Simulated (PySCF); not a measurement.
Ga(F)(Cl)2(SH2) (Cl2FGaH2S), SMILES S.[F][Ga]([Cl])[Cl] (of its parts, which are bonded in the computed structure), neutral, multiplicity 1.

The structure is a stationary point at B3LYP-D3(BJ)/def2-SVP. The geometry has at least one imaginary mode, so it is a saddle point at that level. The structure was generated by enumeration; whether it is a known compound was not checked.

Level of theory: PySCF with C-PCM-ωB97X/def2-SVP.

The values are the electrostatic part of the solvation free energy, E(continuum) − E(gas) at the gas-phase geometry, in a cavity of scaled van der Waals radii (PySCF's table); cavitation and dispersion terms are not included. A continuum can't describe solvent molecules that bind to the metal. In vacuum the orbital gap is 12.53 eV. The dipole moment in vacuum is 4.68 D.

```
solvent            ε  ΔG(elec) (kcal/mol)  dipole (D)  gap (eV)
-------------  -----  -------------------  ----------  --------
water          78.36                -11.6        5.72     12.51
chlorobenzene   5.70                 -9.5        5.51     12.56
toluene         2.37                 -6.5        5.23     12.63
```
